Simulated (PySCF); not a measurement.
H$_{3}$BF$_{2}$Ge, singlet, geometry from GFN2-xTB; PySCF with BHANDHLYP/6-31G*.

Starting point, a job that works:

Input for PySCF:
```python
from pyscf import gto, scf, dft

mol = gto.Mole()
mol.atom = '''
    B    -0.74980627    0.45169613   -0.53304884
    F    -1.93685746   -0.08539515   -0.70101394
    F    -0.62137183    1.62948473   -1.10032076
    Ge    0.72802710   -0.43955751    0.51162250
    H     0.69369556   -0.10981571    1.96463862
    H     0.68580292   -1.92672432    0.46747996
    H     2.09672909   -0.05290652    0.07321797
'''
mol.basis = '6-31g*'
mol.verbose = 4
mol.build()

mf = dft.RKS(mol)
mf.xc = 'bhandhlyp'
mf.kernel()
```

It converges to -2303.04169 Eh.

Edit:
```diff
 mf = dft.RKS(mol)
-mf.xc = 'bhandhlyp'
+mf = mf.define_xc_('0.5*HF + 0.5*B88, LYP', xctype='GGA')
 mf.kernel()
```

**Question.** Predict the outcome of the edited job.

**Answer.** The hybrid was given through define_xc_ with an HF term. The run ends without an error, but the exact-exchange term is dropped: -2252.20096 Eh against -2303.04169 Eh for the correct input.

Edit:
```diff
 mf = dft.RKS(mol)
-mf.xc = 'bhandhlyp'
+mf.xc = '0.5*HF + B88, LYP'
 mf.kernel()
```

**Question.** What does the program do after this edit?

**Answer.** The exchange weights add up to more than one. The run ends without an error, but with the wrong result: -2354.87861 Eh against -2303.04169 Eh for the correct input (-51.84 Eh). Signs: functional in use 0.5*HF + B88, LYP in place of bhandhlyp.
